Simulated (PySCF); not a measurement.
Predicted microwave data (PBE0-D3(BJ)/def2-SVP geometry optimisation, gas phase (PySCF)) for one isomer of C10H14:

| Property | Result |
| --- | --- |
| Rotational constants | A = 2136, B = 513.6, C = 426.6 MHz |
| Dipole components | \|μa\| = 0.19 D, \|μb\| = 0.88 D, \|μc\| = 0.04 D |
| Inertial defect | -36.00 u·Å² |
| κ | -0.90 |

Problem. Which structure is it? (One computed conformer of each.)
A. `CC(C)(C)C1=C[C@@H]2C=C[C@H]12`
B. `[CH3:1][C:2]#[C:3][C:4]1=[C:5]([CH3:6])[CH2:7][CH2:8][CH2:9][CH2:10]1` with C4–C5–C7–C8 -15°, C5–C7–C8–C9 45°, C7–C8–C9–C10 -61°, C8–C9–C10–C4 46°
C. `[CH3:1]/[CH:2]=[CH:3]/[CH:4]=[CH:5]\[C:6]#[C:7][CH:8]([CH3:9])[CH3:10]` with C2–C3–C4–C5 180°
D. `[CH:1]#[C:2][C@H:3]1[CH2:4][C:5]12[CH2:6][CH2:7][CH2:8][CH2:9][CH2:10]2` with C2–C3–C4–C5 110°, C3–C4–C5–C6 -110°, C4–C5–C6–C7 -89°, C5–C6–C7–C8 -54°

Solution. C. It is C/C=C/C=C\C#CC(C)C, an asymmetric top, point group C1. The candidates at the same level (rigid rotor, commonest isotopes):

| SMILES | A (MHz) | B (MHz) | C (MHz) | μa (D) | μb (D) | μc (D) | Δ (u·Å²) | point group | rotor |
| --- | --- | --- | --- | --- | --- | --- | --- | --- | --- |
| CC(C)(C)C1=C[C@@H]2C=C[C@H]12 | 2595 | 973.8 | 896.5 | 0.40 | 0.15 | 0.05 | -150.04 | C1 | near-prolate asymmetric top |
| C/C=C/C=C\C#CC(C)C | 2136 | 513.6 | 426.6 | 0.19 | 0.88 | 0.04 | -36.00 | C1 | asymmetric top |
| CC#CC1=C(C)CCCC1 | 2436 | 772.6 | 606.1 | 0.03 | 0.15 | 0.00 | -27.73 | C1 | asymmetric top |
| C#C[C@H]1CC12CCCCC2 | 2809 | 877.8 | 764.7 | 1.09 | 0.19 | 0.15 | -94.76 | C1 | asymmetric top |

`C#C[C@H]1CC12CCCCC2` has C 79 % too high; `CC#CC1=C(C)CCCC1` has B 50 % too high; `CC(C)(C)C1=C[C@@H]2C=C[C@H]12` has C 110 % too high. No structure here is proved a minimum.

Run times: 4 timed runs behind this (PBE0-D3(BJ)/def2-SVP geometry optimisation; inputs of 24 atoms) took 2.2 to 5.6 min of wall time each, on one thread of Arm Neoverse V2 (where recorded). Some hosts were shared, so the times are rough.
